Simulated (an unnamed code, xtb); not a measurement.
Species: C4H5FO, charge 0, multiplicity 1. SMILES: C1(F)CC(=O)C1
Geometry from a B3LYP-D3(BJ)/def2-TZVP (unnamed code) optimisation:
```xyz
11

O      1.4156     1.8265     0.0167
C      0.6833     0.8831     0.0023
C      0.8879    -0.6179    -0.2294
C     -0.6449    -0.7395    -0.3775
F     -1.2229    -1.6932     0.4459
C     -0.8365     0.7155     0.1046
H      1.2403    -1.1215     0.6738
H      1.5163    -0.9040    -1.0716
H     -0.9887    -0.9296    -1.3933
H     -1.4467     1.3872    -0.4977
H     -1.1774     0.7480     1.1421
```
Charge 0, spin multiplicity 1.

Harmonic wavenumbers from GFN2-xTB (xtb, at its own minimum), cm⁻¹: 78, 337, 389, 427, 504, 646, 688, 836, 944, 955, 1021, 1021, 1077, 1079, 1141, 1191, 1207, 1215, 1304, 1394, 1406, 1872, 2959, 3010, 3012, 3022, 3022.

Give the harmonic wavenumbers at B3LYP-D3(BJ)/def2-TZVP (unnamed code, finite differences of forces, unscaled).

69, 335, 385, 436, 490, 640, 649, 764, 910, 935, 1000, 1036, 1105, 1111, 1181, 1206, 1243, 1282, 1380, 1416, 1438, 1872, 3060, 3064, 3093, 3124, 3126 cm⁻¹. Zero-point energy 52.0 kcal/mol.

From these and the geometry, give the ideal-gas thermochemistry at 298.15 K and 1 atm (rigid rotor, harmonic oscillator).

Point group Cs, rotational symmetry number 1. Rotational constants 9.867, 2.437, 2.117 GHz. S(trans) 39.34, S(rot) 26.25, S(vib) 9.70, S(elec, spin only) 0.00, S 75.3 cal/(mol K). H(298) - H(0) 4.04 kcal/mol; G - E(el) 33.6 kcal/mol.
